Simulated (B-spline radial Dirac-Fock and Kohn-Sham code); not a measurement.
The computed values come from a radial atomic solver: relativistic Hartree-Fock (Dirac-Fock) wave functions, averaged over the configuration.

Question: This computed X-ray form factor belongs to an atom or ion in its tabulated ground configuration. Which?

```csv
sin θ/λ (Å⁻¹),f₀
0.05,33.985
0.15,33.864
0.25,33.625
0.3,33.462
0.8,30.500
1.6,23.355
1.8,21.626
2.5,16.576
3,13.865
```

Answer: Fm⁶⁶⁺, with 34 electrons in [Ar] 3d10 4s2 4p4. f₀ tends to the number of electrons as s goes to zero, which the first rows give only roughly, and the rate of fall reflects the nuclear charge, 100.

Question: This computed X-ray form factor belongs to an atom or ion in its tabulated ground configuration. Which?

```
sin θ/λ (Å⁻¹)     f₀
          0.2  7.970
         0.25  7.952
          0.3  7.932
          0.5  7.812
            1  7.285
          1.2  6.999
          1.4  6.681
          1.6  6.340
          2.5  4.722
```

Answer: Ag³⁹⁺, with 8 electrons in [He] 2s2 2p4. f₀ tends to the number of electrons as s goes to zero, which the first rows give only roughly, and the rate of fall reflects the nuclear charge, 47.

Question: This computed X-ray form factor belongs to an atom or ion in its tabulated ground configuration. Which?

```csv
sin θ/λ (Å⁻¹),f₀
0.11,75.399
0.14,73.446
0.28,62.637
0.54,46.200
0.85,34.119
1.32,22.462
3.22,9.342
4.02,6.755
6.27,4.199
```

Answer: Tl²⁺, with 79 electrons in [Xe] 4f14 5d10 6s1. f₀ tends to the number of electrons as s goes to zero, which the first rows give only roughly, and the rate of fall reflects the nuclear charge, 81.

Question: This computed X-ray form factor belongs to an atom or ion in its tabulated ground configuration. Which?

```csv
sin θ/λ (Å⁻¹),f₀
0.1,3.999
0.15,3.998
0.2,3.997
1,3.921
1.1,3.905
1.6,3.803
3,3.381
3.5,3.201
5,2.660
```

Answer: Tl⁷⁷⁺, with 4 electrons in [He] 2s2. f₀ tends to the number of electrons as s goes to zero, which the first rows give only roughly, and the rate of fall reflects the nuclear charge, 81.

Question: This computed X-ray form factor belongs to an atom or ion in its tabulated ground configuration. Which?

```tsv
sin θ/λ (Å⁻¹)	f₀
0.05	6.994
0.2	6.912
0.25	6.863
1.2	4.635
1.6	3.573
2.5	2.049
3.5	1.426
5	1.065
6	0.877
```

Answer: Co²⁰⁺, with 7 electrons in [He] 2s2 2p3. f₀ tends to the number of electrons as s goes to zero, which the first rows give only roughly, and the rate of fall reflects the nuclear charge, 27.
